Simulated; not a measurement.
Gas-phase electronic energies from the program, PBE0-D4/def2-TZVP geometries. CCSD(T)/CBS adds triple-zeta CCSD(T) − MP2 to the extrapolated MP2 energy (def2 sets, frozen cores). DFT in def2-TZVPP. B3LYP here is the variant with VWN-RPA as its local correlation; programs differ in this. Each species was taken in one conformer, which may not be the lowest.

`C[SiH](O)Cl` + `NC[SiH3]` → `C[SiH](Cl)CN` + `O[SiH3]`  (redistribution)

`C[SiH](O)Cl`:

Z-matrix (Å, degrees):
```
C
Si 1 1.852
H 1 1.092 2 110.4
H 1 1.093 2 110.2 3 119.9
H 1 1.093 2 111.1 3 -119.8
O 2 1.636 1 113.3 3 -178.2
Cl 2 2.066 1 107.5 3 60.3
H 2 1.477 1 112.9 3 -58.5
H 6 0.958 2 118.5 1 -65.6
```

`NC[SiH3]`:

```xyz
10

N     1.025    0.197    1.097
C    -0.324   -0.098    0.626
Si   -0.426    0.143   -1.239
H     1.696   -0.443    0.693
H     1.092    0.103    2.102
H    -1.020    0.616    1.080
H    -0.699   -1.101    0.886
H     0.618   -0.689   -1.902
H    -0.203    1.564   -1.606
H    -1.760   -0.291   -1.737
```

`C[SiH](Cl)CN`:

```xyz
13

C     1.947   -0.418   -0.648
Si    0.561   -0.103    0.551
Cl    0.847    1.759    1.422
C    -1.106   -0.057   -0.300
N    -2.163    0.296    0.635
H     2.911   -0.406   -0.135
H     1.824   -1.398   -1.119
H     1.966    0.342   -1.432
H     0.567   -1.086    1.661
H    -1.030    0.591   -1.190
H    -1.283   -1.074   -0.674
H    -3.060    0.356    0.172
H    -1.979    1.198    1.057
```

`O[SiH3]`:

```xyz
6

O    -0.250   -1.102    0.606
Si   -0.075    0.292   -0.255
H     0.440   -1.332    1.229
H    -0.002    1.483    0.636
H    -1.271    0.387   -1.123
H     1.157    0.271   -1.092
```

| level | ΔE (kJ/mol) |
| --- | --- |
| PBE-D4 | 12.9 |
| PBE0-D4 | 12.0 |
| B3LYP-D4 | 11.1 |
| ωB97M-V | 11.6 |
| PBE | 14.7 |
| r2SCAN | 13.8 |
| PBE0 | 13.8 |
| MP2/CBS(def2) | 8.6 |

What does CCSD(T)/CBS give? (Estimate.)

The calculation gave: +10.5 kJ/mol. The listed levels differ from it by 2.4, 1.5, 0.6, 1.1, 4.2, 3.3, 3.3, -1.9 kJ/mol.

Largest T1 diagnostic among the species: 0.011.

CCSD(T)/CBS has its own doubt, a few kJ/mol and more with outer-core shells, so smaller differences from it don't rank the levels.

Wall-clock times of runs on species here (6 to 13 atoms): PBE-D4/def2-TZVPP single point (4 runs), 1.1 to 3.5 s each on 2 to 4 threads; PBE0-D4/def2-TZVPP single point (4 runs), 1 to 4.2 s each on 2 to 4 threads; B97M-V/def2-TZVPP single point (3 runs), 3.5 to 13 s each on 2 threads; wB97M-V/def2-TZVPP single point (4 runs), 3.9 to 17 s each on 2 to 4 threads; CCSD(T)/def2-TZVPP single point (4 runs), 5.5 s to 3.6 min each on 2 to 4 threads; PBE0-D4/def2-TZVP vibrational analysis (3 runs), 22 s to 2.5 min each on 2 threads. The processor was Arm Neoverse V2 (where recorded). Some hosts were shared with other jobs. The program was a development build.
